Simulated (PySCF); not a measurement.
Species: Au(SPMe3)(CN), C₄H₉AuNPS (singlet state).
Bonds: Au1–S2, Au1–C16, S2–P3, P3–C4, P3–C5, P3–C6, C16–N17. Hydrogens: H7, H8, H9 on C4; H10, H11, H12 on C5; H13, H14, H15 on C6.

Level of theory: PySCF, PBE0-D3(BJ)/def2-SVP geometry optimisation, gas phase, def2 core potentials past Kr.

(1) How far are the bound atoms from Au1?

(2) What is the shape at Au1?

(3) What are the other bond lengths?

(4) Give some angles away from the centre.

(5) What are the rotational constants (commonest isotopes, rigid rotor)?

Answers

(1) 2 atoms: C16 1.966 Å, S2 2.381 Å. The nearest atom not counted as bound is H13, at 3.06 Å (others tie with it).

(2) Almost linear: angle 178.0°.

(3) S2–P3 2.015 Å; P3–C4, P3–C5, P3–C6 1.810 Å; C4–H7 and 8 like bonds 1.100 Å; C16–N17 1.164 Å.

(4) Au1–S2–P3 94.6°, S2–P3–C4 113.5°, S2–P3–C5 108.7°, C4–P3–C5 106.8°, Au1–C16–N17 178.4°.

(5) A = 2084, B = 469.3, C = 430.0 MHz: a near-prolate asymmetric top.

Point group: Cs (tolerance 0.08 Å). Charge 0, singlet. No PBE0-D3(BJ)/def2-SVP frequencies stand behind this structure, so it isn't proved a minimum.

Run time: the PBE0-D3(BJ)/def2-SVP geometry optimisation behind this (17 atoms in its input) took 4.9 min (wall time) on one thread of Arm Neoverse V2, with a peak memory of 0.83 GiB. The host was shared, so the time is rough.
